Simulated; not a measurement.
The numbers below are computed, except where a source is named.
Species: Es. Configuration: [Rn] 5f(up 5.5, down 5.5) 7s(up 1, down 1) (fractional occupations, a model configuration). Code: a radial shooting solver on a logarithmic mesh with Libxc functionals. Model: scalar-relativistic Kohn-Sham, BLYP, spin-polarised, spherical densities, finite nucleus; Fermi nuclear charge, rms radius 5.85 fm (estimated from 0.836 A^(1/3) + 0.57 fm).

X-ray form factor f0, the Fourier transform of the density (f0(0) = 99):

| sin(theta)/lambda (1/angstrom) | f0 (electrons) |
|---|---|
| 0.05 | 97.460 |
| 0.1 | 93.763 |
| 0.15 | 89.226 |
| 0.2 | 84.426 |
| 0.25 | 79.603 |
| 0.3 | 74.943 |
| 0.4 | 66.595 |
| 0.5 | 59.714 |
| 0.6 | 54.055 |
| 0.8 | 45.262 |
| 1 | 38.718 |
| 1.25 | 32.470 |
| 1.5 | 27.444 |
| 2 | 19.890 |

Run time: the calculation behind this took 0.54 s (wall time) on one thread (processor not recorded).
